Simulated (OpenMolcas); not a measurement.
W4+ (d2) in a complex was computed by CASSCF with the d shell active (OpenMolcas, ANO-RCC-VTZP on the metal). Its lowest spin-free states, and all those of the highest spin:

```tsv
2S+1	Degeneracy	E (cm-1)
3	3	0.0
1	3	6967
1	2	7744
1	1	17440
3	3	63459
3	3	69727
1	3	69902
1	3	72766
3	1	127466
1	2	136137
1	1	144825
```

Q: Is the site octahedral, tetrahedral or cube-like, axial, or of lower symmetry?

A: The states with 2S+1 = 3 have orbital degeneracies 3, 3, 3, 1. Threefold states need a cubic site. For d2 at this spin an octahedron puts the threefold T1 below the threefold T2 and a tetrahedron or cube puts the single A2 below the threefold T2, so the site is octahedral. The run had W4+ with 6 ligands (cyanide (C-bound)) in octahedral coordination (Oh) at 2.04 Å. A charge of +0.333 e stands 2.6 Å behind each ligand. Ligand basis ANO-RCC-VDZP.

An orbital triplet at a regular site is open to Jahn-Teller coupling, which can distort the site and quench the lowest spin-orbit gaps and is left out. Without dynamic correlation the repulsion within the d shell is too large (B by tens of per cent), so at a given field states of lower spin stand too high. The least metal-like active orbital is 69 % on the metal (Löwdin) and no ligand orbital is active, so the numbers are rough. With metal d orbitals alone the field can be off either way by tens of per cent. Ligand-to-metal charge-transfer states are missing. With cyanide B can be far above the real value. With no ligand orbital active B as a rule stays too high, so bands that hang on it stand too high and its fall with covalency is understated. No π* orbital is active, which lowers the field, and the bond length is a model value, so 10Dq can be off either way by tens of per cent, and charge-transfer states below the high d-d states are missing. No measured value stands beside these numbers; the geometry is a model, was not optimised and need not be the one that this ion takes.

The OpenMolcas run behind this (13 atoms in its input) needed 2.9 min of wall time on one thread of Arm Neoverse V1. The command was `OMP_NUM_THREADS=1 MOLCAS_MEM=2457 MOLCAS_PROJECT=a pymolcas a.inp > a.log`. The host was shared, so the time is rough.
